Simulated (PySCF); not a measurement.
Compound: C4H5ClOSi.
SMILES with atom numbers: `[O:1]=[C:2]=[C:3]([Cl:4])/[CH:5]=[CH:6]/[SiH3:7]` (hydrogens: H8 on C5; H9 on C6; H10, H11, H12 on Si7)

Method: PBE0-D3(BJ)/def2-SVP geometry optimisation, gas phase (PySCF); density fitting, grid level 1; the optimiser is geomeTRIC in internal coordinates, started from a GFN2-xTB structure with every atom displaced at random (about 0.01 Å).

Step 0: E = -26649.3215 eV
```
atom  x, y, z in Å  |  force x, y, z in eV/Å
O1      3.9402   -0.2523   -1.0699   -1.836   0.014   1.110
C2      2.9316   -0.2693   -0.4583    2.576   0.005  -1.639
C3      1.8084   -0.3093    0.2277    0.110  -0.309   1.186
Cl4     2.0678   -0.7703    1.9141   -0.168   0.132  -0.441
C5      0.5078   -0.0129   -0.2936   -0.011   0.043   0.282
C6     -0.6259   -0.0438    0.4154   -0.482  -0.082   0.320
Si7    -2.3055    0.3453   -0.2863    0.431  -0.273   0.667
H8      0.5249    0.2735   -1.3345   -0.155   0.124  -0.618
H9     -0.5623   -0.3246    1.4808    0.055   0.037  -0.223
H10    -2.1783    0.6989   -1.6895    0.049   0.197  -0.806
H11    -3.1849   -0.8323   -0.1332   -0.281  -0.229  -0.008
H12    -2.8842    1.4689    0.4684   -0.287   0.342   0.170
```

Task: Estimate the geometry and energy of step 1. (The exact step hangs on the optimiser's Hessian estimate; all steps are aligned on step 0, rigid shifts and turns removed.)

Result: E = -26649.3838 eV, largest force 0.651 eV/Å
```
atom  x, y, z in Å  |  force x, y, z in eV/Å
O1      3.7725   -0.1653   -1.2501    0.346  -0.076   0.001
C2      2.9150   -0.2667   -0.4821   -0.124   0.104  -0.217
C3      1.8483   -0.3402    0.3046   -0.192  -0.140   0.606
Cl4     2.0798   -0.7915    1.9746    0.041   0.058  -0.279
C5      0.5290   -0.0398   -0.2185    0.152   0.094  -0.052
C6     -0.6243   -0.0590    0.4686   -0.157  -0.038   0.067
Si7    -2.2705    0.3473   -0.3031    0.190  -0.104   0.324
H8      0.5436    0.2464   -1.2741   -0.098  -0.006  -0.142
H9     -0.5896   -0.3330    1.5316    0.048  -0.007  -0.049
H10    -2.0801    0.6935   -1.7289    0.048   0.060  -0.281
H11    -3.1924   -0.8160   -0.1892   -0.125  -0.082  -0.022
H12    -2.8916    1.4959    0.4077   -0.130   0.137   0.044
```

The energy changes by -0.0623 eV. The first-order estimate −F·Δx gives -0.1982 eV and the mean of the old and new forces, exact on a quadratic surface, -0.0862 eV. The step makes an angle of 82° with the force vector and moves no atom by more than 0.261 Å.

What follows is the cost of the whole optimisation. Hardware: an Intel Xeon 6975P-C with one thread, shared host. Cost: 37 s, 0.51 GiB resident at most.
